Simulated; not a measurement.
One change: `BrC1[SiH2][SiH2]1` becomes `F[SiH2]C1[SiH2][SiH2]1`.

PBE0-D4/def2-TZVP geometries, multiplicity 1. Each molecule was computed in one conformer, which needn't be the lowest. `F[SiH2]C1[SiH2][SiH2]1` holds a close contact that its SMILES doesn't draw: H···Si 1.63 Å.

Scalar relativity is left out up to krypton. Spin–orbit coupling is left out; it splits and shifts lone-pair levels of the heavy atoms by tenths of an eV.

| property | `BrC1[SiH2][SiH2]1` |
| --- | --- |
| LUMO energy (ωB97M-V/def2-TZVPP) / eV | 0.87 |
| HOMO–LUMO gap (B3LYP/def2-TZVPP) / eV | 5.56 |
| size of the dipole moment (ωB97M-V/def2-TZVPP) / D | 1.90 |
| HOMO energy (ωB97M-V/def2-TZVPP) / eV | -8.97 |
| HOMO–LUMO gap (PBE0/def2-TZVPP) / eV | 5.91 |
| HOMO–LUMO gap (ωB97M-V/def2-TZVPP) / eV | 9.84 |

(1) What does the change do to each property? (An estimate is asked.)

Answers

(1) Computed: 
```tsv
property	`F[SiH2]C1[SiH2][SiH2]1`	shift
LUMO energy (ωB97M-V/def2-TZVPP) / eV	0.49	-0.38
HOMO–LUMO gap (B3LYP/def2-TZVPP) / eV	4.90	-0.66
size of the dipole moment (ωB97M-V/def2-TZVPP) / D	1.70	-0.20
HOMO energy (ωB97M-V/def2-TZVPP) / eV	-8.63	0.34
HOMO–LUMO gap (PBE0/def2-TZVPP) / eV	5.25	-0.66
HOMO–LUMO gap (ωB97M-V/def2-TZVPP) / eV	9.12	-0.72
```

With PBE0 the HOMO rises by 0.36 eV and the LUMO falls by 0.30 eV, so the gap narrows by about 0.66 eV. PBE moves the HOMO by 0.28 eV and ωB97M-V by 0.34 eV. The zero-point energy changes by 53.5 kJ/mol with +9 modes. Dipoles are sizes alone; their direction can turn.

Positive LUMOs are unbound, so they and the gaps depend on the basis.

B3LYP here is the variant with VWN-RPA as its local correlation; programs differ in this.

Wall times of runs on species here (9 to 12 atoms): PBE0-D4/def2-TZVPP single point (2 runs), 3.6 to 3.7 s each; B97M-V/def2-TZVPP single point (2 runs), 8 to 10 s each; wB97M-V/def2-TZVPP single point (2 runs), 12 to 13 s each; PBE0-D4/def2-TZVP relaxation (2 runs), 33 s each; PBE0-D4/def2-TZVP vibrational analysis (2 runs), 2.4 to 2.8 min each. They ran on 4 threads of AMD EPYC 7B13 or Arm Neoverse V1. The hosts were shared, so the times are rough. The program was a development build.
